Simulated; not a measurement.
Problem. These are the eigenvalues of the occupied orbitals of an atom or ion with whole-number occupations (Ry). All-electron calculation, scalar-relativistic Kohn-Sham, PBE, spin-polarised, spherical densities, finite nucleus; Fermi nuclear charge, rms radius of each element as measured or else 0.836 A^(1/3) + 0.57 fm. Program: a radial shooting solver on a logarithmic mesh with Libxc functionals.

1s up: -9905.071

Which element is it, and in what charge state? The configuration may be excited. Open shells, if any, are filled with parallel spins first.

Solution. Z = 93, neptunium, charge +92: Np92+ in 1s1. The 1s level, -4952.5 hartree, gives Z - s = 99.5 by -(Z - s)^2/2, which with screening and relativity narrows Z to a few neighbours, and with so few levels the electron count can be read from the list.

Cost: the run behind this took 0.03 s of wall time on one thread (processor not recorded).
